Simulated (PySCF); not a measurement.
C3H6BNO, SMILES CB1CN=CO1. Atoms are numbered in the order given.

```xyz
12

C     -2.2488    -0.0533    -0.3082
B     -0.7030     0.0100    -0.0719
C      0.1887     0.5356     1.1327
N      1.5657     0.2514     0.6862
C      1.4671    -0.2824    -0.4540
O      0.2093    -0.4738    -0.9992
H     -2.5083    -0.2950    -1.3495
H     -2.7424     0.8887    -0.0196
H     -2.6784    -0.8377     0.3404
H     -0.0070     0.0321     2.0960
H      0.0761     1.6147     1.3400
H      2.2988    -0.6216    -1.0803
```
Charge 0, spin multiplicity 1.

The structure is a stationary point at ωB97X-D3(BJ)/def2-SVP. This is a generated structure with no PubChem entry under its InChIKey; it may be hypothetical. Other conformers were not sampled.

All values below come from PBE/def2-TZVP in PySCF.

ESP charges are fitted to the potential on shells at 1.4 to 2.0 van der Waals radii. Atomic charges (e):

| atom | IAO | meta-Löwdin | Mulliken | ESP fit |
|---|---|---|---|---|
| C1 | -0.59 | -0.47 | -0.41 | -0.92 |
| B2 | ? | 0.30 | 0.17 | 0.61 |
| C3 | ? | -0.25 | -0.22 | 0.09 |
| N4 | -0.30 | -0.27 | -0.17 | -0.59 |
| C5 | ? | 0.17 | 0.04 | 0.40 |
| O6 | ? | -0.32 | -0.22 | -0.43 |
| H7 | 0.16 | 0.13 | 0.14 | 0.25 |
| H8 | 0.17 | 0.14 | 0.14 | 0.19 |
| H9 | 0.17 | 0.15 | 0.14 | 0.21 |
| H10 | 0.18 | 0.15 | 0.13 | 0.04 |
| H11 | 0.18 | 0.15 | 0.13 | 0.04 |
| H12 | 0.17 | 0.14 | 0.13 | 0.08 |

Q: Fill in the missing entries. (Estimate from the structure and the level; the computed values follow.)

A: 
- B2, IAO: 0.38
- C3, IAO: -0.34
- C5, IAO: 0.17
- O6, IAO: -0.34

Q: Give the Mayer and Wiberg (Löwdin basis) orders of the bonds. (Estimate from the structure and the level; the computed values follow.)

A: 
| bond | Mayer | Wiberg |
|---|---|---|
| C1–B2 | 1.07 | 1.34 |
| B2–C3 | 1.08 | 1.18 |
| C3–N4 | 1.00 | 1.25 |
| N4–C5 | 1.98 | 2.30 |
| B2–O6 | 1.24 | 1.71 |
| C5–O6 | 1.05 | 1.46 |
| C1–H7 | 0.95 | 0.86 |
| C1–H8 | 0.94 | 0.85 |
| C1–H9 | 0.93 | 0.84 |
| C3–H10 | 0.91 | 0.82 |
| C3–H11 | 0.91 | 0.82 |
| C5–H12 | 0.95 | 0.87 |
